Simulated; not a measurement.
Values are calculated unless marked as measured or tabulated.
The hassium ion Hs2+, configuration [Rn] 5f14 6d5 7s1.

Level of theory: Dirac Kohn-Sham, PBE, spin-unpolarised, spherical densities, finite nucleus; open shells fill j = l - 1/2 first; Fermi nuclear charge, rms radius 5.97 fm (estimated from 0.836 A^(1/3) + 0.57 fm) (a radial shooting solver on a logarithmic mesh with Libxc functionals).

Energy parts (hartree):
| part | energy |
|---|---|
| total | -42860.3234 |
| kinetic | 58843.8947 |
| electron-nucleus | -116465.3601 |
| Hartree | 15413.3466 |
| exchange-correlation | -652.2046 |

Orbitals (lengths in bohr, moments of r in powers of bohr; <r^-3> diverges for s and p1/2; r(90%) holds 90 % of the orbital's charge):
orbital  occ.  eigenvalue (hartree)      <r^2>  r(90%)  <r^-3>   <1/r>  small-component weight
1s1/2       2             -6375.690  0.0001601  0.0199       -   169.8                1.88e-01
2s1/2       2             -1273.014   0.002289  0.0695       -   44.90                4.59e-02
2p1/2       2             -1238.147   0.001497  0.0589       -   45.29                4.64e-02
2p3/2       4             -913.5791   0.002647  0.0759   64350   27.52                3.59e-02
3s1/2       2             -337.7807    0.01503   0.169       -   15.89                1.61e-02
3p1/2       2             -320.9227    0.01319   0.161       -   15.89                1.61e-02
3p3/2       4             -243.1174    0.01917   0.193   17180   11.16                1.30e-02
3d3/2       4             -216.6638    0.01409   0.171    3105   11.06                1.29e-02
3d5/2       6             -202.7625    0.01562   0.179    2133   10.30                1.22e-02
4s1/2       2             -94.70222    0.06781   0.351       -   6.783                6.19e-03
4p1/2       2             -86.56388    0.06607   0.349       -   6.698                6.11e-03
4p3/2       4             -64.73253    0.09053   0.407    4945   5.086                4.91e-03
4d3/2       4             -52.01474    0.08657   0.405   867.7   4.917                4.69e-03
4d5/2       6             -48.35397    0.09368   0.420   575.7   4.647                4.43e-03
4f5/2       6             -31.62546    0.08149   0.405   154.5   4.427                4.08e-03
4f7/2       8             -30.56567    0.08465   0.412   140.9   4.326                3.97e-03
5s1/2       2             -23.94960     0.2669   0.688       -   3.118                2.28e-03
5p1/2       2             -20.39862     0.2790   0.707       -   3.013                2.17e-03
5p3/2       4             -14.35125     0.3808   0.826    1361   2.387                1.69e-03
5d3/2       4              -9.17004     0.4395   0.899   212.0   2.177                1.46e-03
5d5/2       6              -8.29712     0.4777   0.938   137.5   2.066                1.36e-03
6s1/2       2              -4.49145      1.180    1.45       -   1.346                6.23e-04
6p1/2       2              -3.29771      1.387    1.59       -   1.229                5.31e-04
5f5/2       6              -2.32572     0.7394    1.21   25.05   1.649                9.12e-04
6p3/2       4              -2.17600      2.068    1.95   233.7  0.9601                3.57e-04
5f7/2       8              -2.16074     0.7794    1.25   22.31   1.604                8.72e-04
6d3/2       4              -0.87832      3.884    2.76   20.73  0.6971                1.88e-04
7s1/2       1              -0.86358      7.055    3.60       -  0.5074                1.04e-04
6d5/2       1              -0.79646      4.407    2.94   12.57  0.6509                1.64e-04

The highest occupied level is 6d5/2 at -21.673 eV. Summed over all electrons, <r^2> = 61.32 bohr^2, which gives a Langevin (diamagnetic) susceptibility term of -48.6 x 10^-6 cm^3/mol. For comparison, the ionisation energy in NIST's Atomic Spectra Database is 29.3 eV (semi-empirical). In exact Kohn-Sham theory the highest level is minus the ionisation energy, but local and semilocal functionals leave it too shallow, through self-interaction and a potential that decays too fast; potentials with the right tail come closer. The density falls to 0.001 e/bohr^3 at r = 3.98 bohr. The electron density at the nucleus is 2.46e+07 e/bohr^3.

Beside tabulated values, note that spin-unpolarised runs miss the spin-polarisation part of the exchange energy of open shells.

Timing: the calculation behind this needed 0.22 s on one thread (processor not recorded).
